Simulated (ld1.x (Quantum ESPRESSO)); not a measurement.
## Zr (Z = 40) PAW: all-electron and pseudo phase curves

zirconium, PAW, made with ld1.x (Quantum ESPRESSO) 7.5 (PBE, scalar-relativistic). Core [Kr], reference 4d2 5s0 5p0 (charge +2). Waves: 5s (bound, empty): rcut 1.85, rcutus 2.55 bohr; 5s channel at -0.15 Ry: rcut 1.85, rcutus 2.55 bohr; 5p (bound, empty): rcut 2.85, rcutus 3.05 bohr; 5p channel at -0.1 Ry: rcut 2.85, rcutus 3.05 bohr; 4d (bound): rcut 1.45, rcutus 1.95 bohr; 4d channel at -0.7 Ry: rcut 1.45, rcutus 1.95 bohr. Local part: all-electron potential smoothed inside 2.25 bohr (lloc = -2). Core correction: Bessel-smoothed model core inside 1.30 bohr. Augmentation charge: BESSEL, radius 1.60 bohr.

The phase is arctan(r·u′/u) with u = r·R(r), unwrapped; energies in Ry, scanned from -3 to 5 Ry. A pole is an energy at which the radial function vanishes at the test radius. The pseudo phase is shifted by a multiple of π to meet the all-electron one at the reference energy, and phase errors are pseudo minus all-electron; the curves can meet again beyond the range given. Levels narrower than the energy grid can be missing from the lists of poles.

```tsv
channel	radius (bohr)	reference energy (Ry)	poles, all-electron	poles, pseudo	unbroken range about the reference energy with phases within 0.05 rad	phase error 1 Ry above the reference energy (rad)
s	3.29	-1.18	0.06	0.06, 0.92	below 0.7	-0.000
p	3.29	-0.86	0.93	1.00	below 2.3	+0.002
d	3.29	-1.27	-1.05, 2.62	-1.05, 2.62	the whole range	-0.000
```

The ghost test of this file was not conclusive. Its overlap operator is not positive definite in a basis up to 400 Ry (lowest eigenvalue s -0.08), so the file is unfit for use: the generalised eigenproblem breaks down once the basis is large enough, and its test numbers describe a broken file.

Phases in the d channel:

| E (Ry) | all-electron | pseudo |
| --- | --- | --- |
| -3.00 | 1.352 | 1.352 |
| -2.52 | 1.313 | 1.313 |
| -2.04 | 1.236 | 1.236 |
| -1.56 | 0.869 | 0.868 |
| -1.08 | -1.540 | -1.540 |
| -0.60 | -1.787 | -1.787 |
| -0.12 | -1.984 | -1.984 |
| 0.36 | -2.554 | -2.555 |
| 0.84 | -4.000 | -4.001 |
| 1.32 | -4.454 | -4.454 |
| 1.80 | -4.598 | -4.598 |
| 2.28 | -4.674 | -4.674 |
| 2.76 | -4.727 | -4.727 |
| 3.24 | -4.774 | -4.773 |
| 3.72 | -4.825 | -4.824 |
| 4.20 | -4.900 | -4.896 |
| 4.68 | -5.053 | -5.040 |

The calculation behind this took 1.4 s of wall time on one thread (processor not recorded).
